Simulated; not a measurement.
Coulomb parameter of the 5f shell of the mendelevium ion Md3+ in the model configuration [Rn] 5f10 6d2, as a second difference U = [E(n + 1) + E(n - 1) - 2 E(n)] / (1)^2 with all orbitals relaxed. "Bare": the charge of the atom changes with n. "Screened": the 6d shell takes up the change at fixed total charge, which measures U(5f,5f) + U(6d,6d) - 2 U(5f,6d). All-electron calculation, scalar-relativistic Kohn-Sham, SCAN, spin-unpolarised, spherical densities, finite nucleus; meta-GGA in the generalised Kohn-Sham scheme; Fermi nuclear charge, rms radius 5.89 fm (estimated from 0.836 A^(1/3) + 0.57 fm). Program: a radial shooting solver on a logarithmic mesh with Libxc functionals.

| case | configuration | E - E(n) (eV) |
|---|---|---|
| start | [Rn] 5f10 6d2 | 0.000 |
| bare +1 | [Rn] 5f11 6d2 | -37.932 |
| bare -1 | [Rn] 5f9 6d2 | 54.704 |
| screened +1 | [Rn] 5f11 6d1 | -17.274 |
| screened -1 | [Rn] 5f9 6d3 | 20.829 |

U(bare) = 16.772 eV, U(screened by 6d) = 3.554 eV, against the Slater integral F0(5f,5f) = 25.173 eV with frozen orbitals.

Cost: 5 timed runs behind this took 0.11 to 0.12 s of wall time each (median 0.12 s), on one thread (processor not recorded).
